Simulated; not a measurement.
Species: Sg+. Configuration: [Rn] 5f14 6d3 7s1 7p1 (not the ground configuration).

Method: Dirac Kohn-Sham, PBE, spin-unpolarised, spherical densities, point nucleus; open shells are shared between the two j in proportion to 2j + 1; computed with a radial shooting solver on a logarithmic mesh with Libxc functionals.

Energy parts (eV):
total: -1110977.75
kinetic: 1519818.67
electron-nucleus: -3015625.99
Hartree: 401972.01
exchange-correlation: -17142.45

Orbitals (lengths in bohr, moments of r in powers of bohr):
| orbital | occ. | eigenvalue (eV) | <r^4> | small-component weight |
|---|---|---|---|---|
| 1s1/2 | 2 | -165951.5 | 8.679e-08 | 1.81e-01 |
| 2s1/2 | 2 | -32846.60 | 0.00001085 | 4.39e-02 |
| 2p1/2 | 2 | -31772.22 | 5.907e-06 | 4.41e-02 |
| 2p3/2 | 4 | -23775.75 | 0.00001510 | 3.45e-02 |
| 3s1/2 | 2 | -8659.068 | 0.0003885 | 1.53e-02 |
| 3p1/2 | 2 | -8179.373 | 0.0003211 | 1.53e-02 |
| 3p3/2 | 4 | -6269.493 | 0.0006324 | 1.25e-02 |
| 3d3/2 | 4 | -5571.343 | 0.0003854 | 1.24e-02 |
| 3d5/2 | 6 | -5224.633 | 0.0004608 | 1.17e-02 |
| 4s1/2 | 2 | -2395.939 | 0.007416 | 5.86e-03 |
| 4p1/2 | 2 | -2172.967 | 0.007309 | 5.75e-03 |
| 4p3/2 | 4 | -1641.124 | 0.01318 | 4.66e-03 |
| 4d3/2 | 4 | -1307.446 | 0.01280 | 4.44e-03 |
| 4d5/2 | 6 | -1217.185 | 0.01483 | 4.20e-03 |
| 4f5/2 | 6 | -777.8984 | 0.01285 | 3.85e-03 |
| 4f7/2 | 8 | -752.0006 | 0.01378 | 3.76e-03 |
| 5s1/2 | 2 | -589.0365 | 0.1139 | 2.13e-03 |
| 5p1/2 | 2 | -494.3762 | 0.1286 | 2.01e-03 |
| 5p3/2 | 4 | -349.4612 | 0.2345 | 1.58e-03 |
| 5d3/2 | 4 | -215.4958 | 0.3352 | 1.35e-03 |
| 5d5/2 | 6 | -194.5337 | 0.3957 | 1.26e-03 |
| 5f5/2 | 6 | -42.2043 | 1.367 | 8.01e-04 |
| 5f7/2 | 8 | -38.5045 | 1.551 | 7.64e-04 |
| 6s1/2 | 2 | -101.4870 | 2.413 | 5.59e-04 |
| 6p1/2 | 2 | -71.0693 | 3.576 | 4.66e-04 |
| 6p3/2 | 4 | -45.7309 | 7.989 | 3.13e-04 |
| 6d3/2 | 1.2 | -14.2869 | 40.60 | 1.49e-04 |
| 6d5/2 | 1.8 | -12.6279 | 53.85 | 1.29e-04 |
| 7s1/2 | 1 | -15.3981 | 106.7 | 8.40e-05 |
| 7p1/2 | 0.333333 | -9.6455 | 244.8 | 5.49e-05 |
| 7p3/2 | 0.666667 | -7.1898 | 534.2 | 3.73e-05 |

The highest occupied level is 7p3/2 at -7.190 eV. Summed over all electrons, <r^2> = 79.43 bohr^2, which gives a Langevin (diamagnetic) susceptibility term of -62.9 x 10^-6 cm^3/mol.

Timing: the run behind this needed 0.37 s on one thread (processor not recorded).
